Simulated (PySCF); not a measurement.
Bond curve of CfH

Set-up: PySCF, spin-free X2C with a Gaussian nucleus, basis sets Cf cc-pVDZ-X2C, H cc-pVDZ-DK. Energies in eV from Cf (5f10 7s2) + H in their ground configurations at the same level. State: sextet, about 9.9 electrons in the 5f shell (Mulliken), real f orbitals that mix terms.

All columns are PBE0. A positive dipole means Cf(−)H(+).

| R (Å) | E (eV) | μ (D) | Mulliken charge on Cf (basis-dependent) | HOMO (eV) | LUMO (eV) | Mayer bond order | ⟨S²⟩ |
| --- | --- | --- | --- | --- | --- | --- | --- |
| 1.766 | -1.191 | -2.04 | 0.19 | -4.01 | -1.60 | 0.95 | 8.76 |
| 1.849 | -1.361 | -2.27 | 0.18 | -4.03 | -1.67 | 0.94 | 8.76 |
| 1.931 | -1.459 | -2.51 | 0.18 | -4.05 | -1.75 | 0.94 | 8.76 |
| 1.992 | -1.495 | -2.68 | 0.18 | -4.07 | -1.80 | 0.93 | 8.76 |
| 2.054 | -1.506 | -2.85 | 0.18 | -4.10 | -1.85 | 0.93 | 8.76 |
| 2.116 | -1.496 | -3.02 | 0.18 | -4.13 | -1.90 | 0.93 | 8.76 |
| 2.198 | -1.457 | -3.24 | 0.19 | -4.18 | -1.96 | 0.92 | 8.76 |
| 2.300 | -1.376 | -3.49 | 0.20 | -4.24 | -2.04 | 0.91 | 8.76 |
| 2.424 | -1.250 | -3.76 | 0.20 | -4.32 | -2.13 | 0.89 | 8.76 |

A fit through these points gives, at Re = 2.053 Å, μ = -2.85 D and dμ/dR = -2.78 D/Å; the reduced mass is 1.004 u.

Problem. How strong is the fundamental in the double-harmonic approximation, I = 42.26·(dμ/dR)²/μred km/mol?

Solution. I = 42.26·(-2.78)²/1.004 = 325 km/mol at PBE0.

Spin–orbit coupling is left out, which matters for elements this heavy, above all for dissociation energies. The state is the lowest single determinant that the PBE0 search found; with open d or f shells the true ground state can be another one.
